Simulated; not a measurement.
Isoelectronic series with 4 electrons, all held in the configuration [He] 2s2, which need not be the ground one along the series. All-electron calculation, Dirac Kohn-Sham, BLYP, spin-unpolarised, spherical densities, finite nucleus; Fermi nuclear charge, rms radius of each element as measured or else 0.836 A^(1/3) + 0.57 fm. Program: a radial shooting solver on a logarithmic mesh with Libxc functionals. Total energies (hartree) and mean radii <r> (bohr):

ion     E (hartree)    2s1/2     1s1/2
Be        -14.66446    2.605    0.4209
Mg8+     -162.39833   0.5719    0.1297
Ca16+    -472.09085   0.3222   0.07626
Ni24+    -947.20807   0.2232   0.05374
Kr32+   -1593.23786   0.1697   0.04125
Ru40+   -2418.00401   0.1360   0.03326
Te48+   -3432.14850   0.1126   0.02768
Nd56+    -4649.8687  0.09532   0.02353
Er64+    -6089.9072  0.08192   0.02029
Os72+    -7777.4077  0.07112   0.01767
Po80+    -9746.1602  0.06215   0.01548
U88+    -12042.0555  0.05450   0.01361
Fm96+   -14732.2919  0.04780   0.01196
Hs104+  -17911.6073  0.04181   0.01048
Lv112+  -21721.0734  0.03635  0.009115

Cost: 15 timed runs behind this took 0.03 to 3.6 s of wall time each (median 0.03 s), on one thread of Intel Xeon Platinum 8375C. The hosts were shared with other jobs.
